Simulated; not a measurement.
Series SnH2MeX: binding per atom (eV) at several levels, gas phase, relaxed structures. Core potentials for I, Sn in the def2 sets, no spin–orbit coupling. Binding counts from free atoms in the multiplicity of their measured ground term, without zero-point energy. The structures are stationary points that may keep the symmetry of their start.

| species | state | geometry | PBE-D4/def2-SVP | PBE-D4/def2-TZVP | r2SCAN-D4/def2-TZVP | PBE0-D4/def2-SVP | PBE0-D4/def2-TZVP |
| --- | --- | --- | --- | --- | --- | --- | --- |
| SnH2MeCl (CH5ClSn) | singlet | r2SCAN-D4/def2-TZVP | 3.12 | 3.13 | 3.13 | 3.10 | 3.11 |
| SnH2MeI (CH5ISn) | singlet | PBE0-D4/def2-SVP | 3.01 | 3.01 | 3.01 | 2.99 | 3.00 |
| SnH2MeBr (CH5BrSn) | singlet | PBE-D4/def2-SVP | 3.07 | 3.08 | 3.07 | 3.05 | 3.06 |
| SnH2MeF (CH5FSn) | singlet | PBE-D4/def2-TZVP | 3.26 | 3.28 | 3.26 | 3.21 | 3.23 |
| SnH2Me(SiH3) (CH8SiSn) | singlet | r2SCAN-D4/def2-SVP | 3.04 | 3.04 | 3.06 | 3.03 | 3.03 |
| SnH2Me(OMe) (C2H8OSn) | singlet | PBE-D4/def2-SVP | 3.52 | 3.51 | 3.47 | 3.46 | 3.46 |
| SnH2Me(vinyl) (C3H8Sn) | singlet | PBE-D4/def2-SVP | 3.68 | 3.67 | 3.62 | 3.64 | 3.63 |
| SnH2Me(NHMe) (C2H9NSn) | singlet | PBE-D4/def2-SVP | 3.46 | 3.46 | 3.40 | 3.41 | 3.41 |
| SnH2Me(NEt2) (C5H15NSn) | singlet | r2SCAN-D4/def2-SVP | 3.83 | 3.81 | 3.75 | 3.79 | 3.76 |

Run times: 106 timed runs behind this (inputs of 8 to 22 atoms) needed 0.55 s to 2 min of wall time each (median 7.5 s), on 2 to 4 threads of various Arm Neoverse and Intel Xeon processors. The hosts were shared, and the program was a development build.
